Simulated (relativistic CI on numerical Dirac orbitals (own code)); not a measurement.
Radial Dirac CI calculation of Hs.

Command:

```sh
python run_levels.py task.json out
```

Input:

```
atom Hs  Z=108  charge=0  electrons=108
nucleus A=269  rms_radius_fm=5.9666
hamiltonian dirac-coulomb  breit=on  qed=on  c_scale=1
orbitals kli  potential=per-configuration
slater_scale 1
correlation none
mixing on
grid step=0.04 r_max=323.6
scf mixing=0.4 start=green max_iterations=150 tolerance=2e-08 node_fill=0.05
configurations
  [Rn] 5f14 6d6 7s2
end
```

Output:

```
SCF 1: [Rn] 5f14 6d6 7s2
 iter      energy (Ha)   residual   last orbital (Ha)
    1    -42805.527850   2.62e+00     -0.63266
    2    -42833.092604   1.18e+00     -0.33510
    3    -42836.423341   5.92e-01     -0.38494
    4    -42837.485607   6.84e-02     -0.43001
    5    -42837.506027   9.97e-03     -0.42904
    6    -42837.509532   4.50e-03     -0.43188
    7    -42837.509805   8.39e-04     -0.43232
    8    -42837.509904   3.49e-04     -0.43234
    9    -42837.509870   6.12e-05     -0.43230
   10    -42837.509862   1.52e-06     -0.43232
   11    -42837.509862   8.75e-07     -0.43232
   12    -42837.509862   1.82e-08     -0.43232
orbital energies (Ha): 5f5/2 -1.7963  5f7/2 -1.6342  6s -3.9565  6p1/2 -2.7612  6p3/2 -1.6470  7s -0.4323  6d3/2 -0.3826  6d5/2 -0.3130
configuration averages (Ha): Dirac-Coulomb, Breit, QED
  6d6                         -42837.509862   68.926800   49.612277
levels: no., configuration, term, J, E (cm-1), weight
   1 6d6                    5D   4                0.0  0.73
   2 6d6                    5D   2             4757.7  0.49
   3 6d6                    5D   3             6812.2  0.88
   4 6d6                    5D   0             8916.0  0.66
   5 6d6                    5D   1             9210.9  0.76
   6 6d6                    3H   4            12866.4  0.27
   7 6d6                    3H   5            16863.8  0.51
   8 6d6                    3H   6            16977.8  0.80
   9 6d6                    5D   2            19226.6  0.44
  10 6d6                    3F   3            20117.4  0.45
  11 6d6                    3F   2            21038.6  0.58
  12 6d6                    3H   4            24950.8  0.51
  13 6d6                    1S   0            25454.8  0.59
  14 6d6                    3D   1            26758.4  0.72
lowest total energy -42719.101448 Ha
end: converged
```

Against the reference input this run has: grid step 0.04. The reference run ends at -42719.102680 Ha with Breit and QED terms.

With so few configurations and no correlation, terms lie too far apart (by 10 to 50 % or more near neutrality), their order can be wrong, and levels of other configurations are missing. Terms and fine structure of an open d or f shell near neutrality can be off by tens of per cent either way.

Run time about 0.078 s of CPU on one thread of Neoverse-V1 (shared host).
